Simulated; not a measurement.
Two structures of CH$_{11}$NOSi$_{2}$, closed shell, reached by relaxing down either side of one saddle point (PBE0-D4/def2-TZVP). Energies are electronic, without zero-point energy. Basis: def2-TZVPP and def2-QZVPP; cores frozen in the correlated methods. Extrapolation: Hartree–Fock as exp(−7.88 √X), correlation as X^−2.97. First:

Si1  (-0.140, 0.061, -0.471)
H2  (0.886, -0.647, -1.284)
O3  (-0.628, 1.301, -1.484)
Si4  (-0.092, 2.624, -2.253)
H5  (0.387, 0.790, 0.714)
H6  (-1.424, -0.654, -0.272)
H7  (1.493, -1.644, 1.132)
N8  (0.493, -1.718, 0.982)
C9  (-0.230, -1.692, 2.245)
H10  (0.953, 2.280, -3.258)
H11  (0.500, 3.603, -1.296)
H12  (-1.229, 3.275, -2.954)
H13  (0.331, -2.587, 0.487)
H14  (-0.045, -0.736, 2.739)
H15  (0.045, -2.499, 2.932)
H16  (-1.300, -1.755, 2.042)
(Å)

Second:

Si1  (-1.600, 0.367, 0.432)
H2  (3.118, 0.396, 0.731)
O3  (-1.098, 0.992, -1.002)
Si4  (0.185, 1.368, -1.934)
H5  (-1.009, 1.207, 1.504)
H6  (-3.080, 0.409, 0.398)
H7  (2.782, 0.976, 0.402)
N8  (-1.141, -1.241, 0.745)
C9  (0.180, -1.661, 1.162)
H10  (0.962, 0.145, -2.271)
H11  (1.086, 2.318, -1.226)
H12  (-0.304, 1.999, -3.185)
H13  (-1.709, -1.986, 0.377)
H14  (0.690, -0.826, 1.648)
H15  (0.812, -1.991, 0.328)
H16  (0.125, -2.474, 1.891)
(Å)

(1) Which bonds change from the first to the second?

(2) Give the saddle point's structure and its height above each. (To be estimated.)

No T1 diagnostic of these runs exceeds 0.012.

Results:

(1) Si₂H₆O ([SiH3][O][SiH3]) + CH₅N ([CH3][NH2]) → CH₉NOSi₂ ([CH3][NH][SiH2][O][SiH3]) + H₂; bonds formed: Si1–N8, H2–H7; bonds broken: Si1–H2, H7–N8.

(2) The calculation gives: 41.78 kcal/mol above the first and 48.29 kcal/mol above the second (CCSD(T) at an estimated basis limit (MP2 extrapolated from triple and quadruple zeta, plus CCSD(T) − MP2 in triple zeta)).
```tsv
atom	x (Å)	y (Å)	z (Å)
Si1	-0.7954	0.4981	0.3501
H2	1.1527	0.7588	-0.0091
O3	-0.9601	1.0877	-1.1651
Si4	0.2452	1.7060	-2.1247
H5	-0.4590	1.3258	1.5295
H6	-2.1889	0.0204	0.6240
H7	0.9721	-0.3996	0.1792
N8	0.0837	-1.1360	0.4392
C9	0.0987	-1.8287	1.7256
H10	1.1901	0.6535	-2.5773
H11	0.9717	2.8386	-1.5034
H12	-0.4811	2.2134	-3.3206
H13	-0.1616	-1.7445	-0.3355
H14	0.6093	-1.1979	2.4555
H15	0.6386	-2.7729	1.6513
H16	-0.9160	-2.0226	2.0814
```

Labels in which every atom is bracketed show which atoms are joined, not bond orders.

For scale, one of the runs: CCSD(T)/def2-TZVPP, 331 basis functions, launched by `dft run in.yaml --threads 8 --pin off --events-out ev --progress --plain --max-ram 19148MiB`. Hardware: 8 CPU threads of an Intel Xeon, shared host. Wall time 6.3 min; peak host memory 14 GiB.
